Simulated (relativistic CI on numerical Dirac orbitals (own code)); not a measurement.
# Level scheme of Rf XLVII

Computed by Dirac-Coulomb-Breit CI, KLI orbitals optimised for each configuration, model QED, unscaled Slater integrals (own radial code, finite nucleus).

Configurations in the expansion (outside the closed core [Ar] 3d10): 4s²4p⁶4d¹⁰4f¹², 4s²4p⁶4d⁹4f¹³, 4s²4p⁶4d¹⁰4f¹¹5s, 4s²4p⁶4d⁸4f¹⁴, 4s²4p⁶4d¹⁰4f¹⁰5s², 4s²4p⁶4d¹⁰4f¹¹5p, 4s²4p⁵4d¹⁰4f¹³, 4s²4p⁶4d¹⁰4f¹⁰5s5p, 4s²4p⁶4d¹⁰4f¹¹5d, 4s²4p⁶4d⁹4f¹²5s, 4s²4p⁶4d¹⁰4f¹⁰5p², 4s²4p⁶4d¹⁰4f¹⁰5s5d, 4s²4p⁶4d⁹4f¹¹5s², 4s²4p⁴4d¹⁰4f¹⁴, 4s4p⁶4d¹⁰4f¹³, 4s²4p⁶4d⁸4f¹³5s, 4s²4p⁶4d¹⁰4f¹¹5f, 4s²4p⁶4d⁹4f¹²5p, 4s²4p⁵4d⁹4f¹⁴, 4s²4p⁶4d¹⁰4f¹¹6s, 4s²4p⁶4d¹⁰4f¹¹5g, 4s²4p⁶4d¹⁰4f¹¹6p, 4s²4p⁶4d⁸4f¹³5d, 4s²4p⁵4d¹⁰4f¹²5s, 4s²4p⁶4d¹⁰4f¹¹6d, 4p⁶4d¹⁰4f¹⁴, 4s4p⁶4d⁹4f¹⁴, 4s²4p⁶4d¹⁰4f¹¹7s, 4s²4p⁴4d¹⁰4f¹³5s, 4s4p⁶4d¹⁰4f¹²5s, 4s4p⁵4d¹⁰4f¹⁴, 4s4p⁵4d¹⁰4f¹³5s, 4p⁶4d¹⁰4f¹³5s, 4s4p⁶4d¹⁰4f¹²6s, 4p⁶4d¹⁰4f¹³5p. Levels of other configurations are missing.

```
No.  Configuration  Term  J  E (10³ cm⁻¹)    %      jj configuration (%)
 41    4f¹¹(2D°)5s   ¹D°  2        3117.9   37   4f5/2^5 4f7/2^6 5s (96)
 42    4f¹¹(2P°)5s   ³P°  0        3118.7   77   4f5/2^5 4f7/2^6 5s (99)
 43    4f¹¹(2P°)5s   ³P°  1        3125.7   47   4f5/2^5 4f7/2^6 5s (99)
 44    4f¹¹(2I°)5s   ³I°  7        3130.6   69   4f5/2^5 4f7/2^6 5s (99)
 45    4f¹¹(2I°)5s   ³I°  6        3130.9   54   4f5/2^5 4f7/2^6 5s (98)
 46    4f¹¹(2I°)5s   ¹I°  6        3141.0   47   4f5/2^5 4f7/2^6 5s (97)
 47    4f¹¹(2I°)5s   ³I°  5        3141.0   48   4f5/2^5 4f7/2^6 5s (98)
 48    4f¹¹(2L°)5s   ³L°  9        3143.8  100  4f5/2^5 4f7/2^6 5s (100)
 49    4f¹¹(4D°)5s   ⁵D°  2        3144.8   35   4f5/2^5 4f7/2^6 5s (98)
 50    4f¹¹(4D°)5s   ⁵D°  4        3145.1   62   4f5/2^5 4f7/2^6 5s (96)
 51    4f¹¹(2D°)5s   ³D°  1        3148.2   61   4f5/2^5 4f7/2^6 5s (97)
 52    4f¹¹(2L°)5s   ¹L°  8        3152.1   52  4f5/2^5 4f7/2^6 5s (100)
 53    4f¹¹(4D°)5s   ³D°  2        3152.7   34   4f5/2^5 4f7/2^6 5s (96)
 54    4f¹¹(4G°)5s   ³G°  3        3155.2   19   4f5/2^5 4f7/2^6 5s (98)
 55    4f¹¹(4D°)5s   ³D°  3        3163.1   55   4f5/2^5 4f7/2^6 5s (93)
 56    4f¹¹(2H°)5s   ³H°  4        3192.1   61   4f5/2^5 4f7/2^6 5s (93)
 57    4f¹¹(2G°)5s   ³G°  5        3194.2   33   4f5/2^5 4f7/2^6 5s (95)
 58    4f¹¹(2G°)5s   ³G°  3        3235.9   79   4f5/2^5 4f7/2^6 5s (88)
 59    4f¹¹(4I°)5s   ⁵I°  5        3236.3   53   4f5/2^4 4f7/2^7 5s (96)
 60    4f¹¹(4I°)5s   ⁵I°  6        3237.1   36   4f5/2^4 4f7/2^7 5s (98)
 61    4f¹¹(2G°)5s   ³G°  4        3239.2   44   4f5/2^5 4f7/2^6 5s (86)
 62    4f¹¹(4I°)5s   ⁵I°  4        3261.8   40   4f5/2^4 4f7/2^7 5s (93)
 63    4f¹¹(4I°)5s   ³I°  5        3266.3   39   4f5/2^4 4f7/2^7 5s (98)
 64    4f¹¹(4F°)5s   ⁵F°  2        3291.7   38   4f5/2^4 4f7/2^7 5s (97)
 65    4f¹¹(4F°)5s   ⁵F°  3        3291.9   29   4f5/2^4 4f7/2^7 5s (95)
 66    4f¹¹(4F°)5s   ⁵F°  1        3301.1   34   4f5/2^4 4f7/2^7 5s (97)
 67    4f¹¹(4F°)5s   ³F°  2        3303.2   34   4f5/2^4 4f7/2^7 5s (98)
 68    4f¹¹(2K°)5s   ³K°  6        3305.7   58   4f5/2^4 4f7/2^7 5s (97)
 69    4f¹¹(2G°)5s   ³G°  4        3306.1   41   4f5/2^4 4f7/2^7 5s (92)
 70    4f¹¹(2G°)5s   ³G°  3        3306.3   49   4f5/2^4 4f7/2^7 5s (93)
 71    4f¹¹(2K°)5s   ³K°  7        3306.4   36   4f5/2^4 4f7/2^7 5s (97)
 72    4f¹¹(2F°)5s   ³F°  2        3319.5   83   4f5/2^5 4f7/2^6 5s (86)
 73    4f¹¹(2F°)5s   ³F°  3        3326.7   51   4f5/2^5 4f7/2^6 5s (80)
 74    4f¹¹(2L°)5s   ³L°  7        3335.3   74   4f5/2^4 4f7/2^7 5s (99)
 75    4f¹¹(2L°)5s   ¹L°  8        3338.9   40   4f5/2^4 4f7/2^7 5s (98)
 76    4f¹¹(4D°)5s   ⁵D°  0        3340.1   77   4f5/2^4 4f7/2^7 5s (99)
 77    4f¹¹(2D°)5s   ³D°  2        3341.6   33   4f5/2^4 4f7/2^7 5s (95)
 78    4f¹¹(2D°)5s   ³D°  1        3342.3   34   4f5/2^4 4f7/2^7 5s (98)
 79    4f¹¹(2F°)5s   ³F°  4        3342.8   49   4f5/2^4 4f7/2^7 5s (96)
 80    4f¹¹(2D°)5s   ³D°  3        3347.9   33   4f5/2^4 4f7/2^7 5s (83)
 81    4f¹¹(4G°)5s   ³G°  3        3352.5   30   4f5/2^4 4f7/2^7 5s (97)
 82    4f¹¹(2H°)5s   ³H°  6        3356.0   47   4f5/2^4 4f7/2^7 5s (99)
 83    4f¹¹(4D°)5s   ³D°  2        3357.5   41   4f5/2^4 4f7/2^7 5s (90)
 84    4f¹¹(2I°)5s   ³I°  5        3357.9   43   4f5/2^4 4f7/2^7 5s (99)
 85    4f¹¹(4D°)5s   ³D°  1        3358.5   65   4f5/2^4 4f7/2^7 5s (97)
```

Energies count from the lowest computed level; ° marks odd parity. Percentages are summed over parent terms; the parents shown are those of the largest component, closed shells are left out there. Filled j subshells are mostly left out of the jj labels.

The mean weight of the leading LS term, summed over parents, in these 45 levels is 49 %, and that of the leading jj configuration (from the same eigenvectors) 95 %, so jj coupling describes them better and the LS labels are nominal.

At this charge energies of transitions that change n are usually good to better than 1 %, and those within a shell (Δn = 0) to a few per cent.

LS names give the leading component of a level, which can be under half, so a name can repeat, a term be missing and a line seem to break the LS rules.

The run behind this took 19 s on one thread (processor not recorded).
